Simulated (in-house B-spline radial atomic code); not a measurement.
Successive ionisation energies of thorium; each step leads to the configuration of the next row (after the last: [Ne] 3s2 3p1/2(2) 3p3/2(1)). Dirac energy differences include first-order Breit, QED and recoil terms. NIST's values go from ground level to ground level; the uncertainty of those that are theory runs from under 0.1 % in few-electron ions to several per cent in heavy many-electron ones. Computed with a B-spline radial code for spherical atoms: Dirac-Hartree-Fock, jj configuration that fills j = l - 1/2 first, finite nuclei.

A number in brackets counts the electrons of a j subshell.

```tsv
ion	configuration	ionisation energy (eV)	tabulated value (eV)	tabulated kind	computed minus tabulated (eV)	highest orbital	largest mean radius (bohr)
Th67+	[Ar] 3d3/2(4) 3d5/2(1)	7813.8	7810	tabulated theory	4	3d5/2	0.1525
Th68+	[Ar] 3d3/2(4)	8178.7	8180	tabulated theory	-1	3d3/2	0.15182
Th69+	[Ar] 3d3/2(3)	?	?	tabulated theory	?	?	?
Th70+	[Ar] 3d3/2(2)	8539.5	8550	tabulated theory	-11	3d3/2	0.15032
Th71+	[Ar] 3d3/2(1)	?	?	tabulated theory	?	?	?
Th72+	[Ne] 3s2 3p6	9216.6	9220	tabulated theory	-3	3p3/2	0.14885
Th73+	[Ne] 3s2 3p1/2(2) 3p3/2(3)	9374.3	9370	tabulated theory	4	3p3/2	0.14821
Th74+	[Ne] 3s2 3p1/2(2) 3p3/2(2)	9533.0	9540	tabulated theory	-7	3p3/2	0.14761
```

Task: Fill in the row of Th69+.

Result: ionisation energy (eV): 8358.3; tabulated value (eV): 8350; computed minus tabulated (eV): 8; highest orbital: 3d3/2; largest mean radius (bohr): 0.15107.

Task: Fill in the row of Th71+.

Result: ionisation energy (eV): 8722.3; tabulated value (eV): 8720; computed minus tabulated (eV): 2; highest orbital: 3d3/2; largest mean radius (bohr): 0.14958.

Run times: 9 timed runs behind this took 0.15 to 0.38 s of wall time each (median 0.25 s), on one thread (processor not recorded).
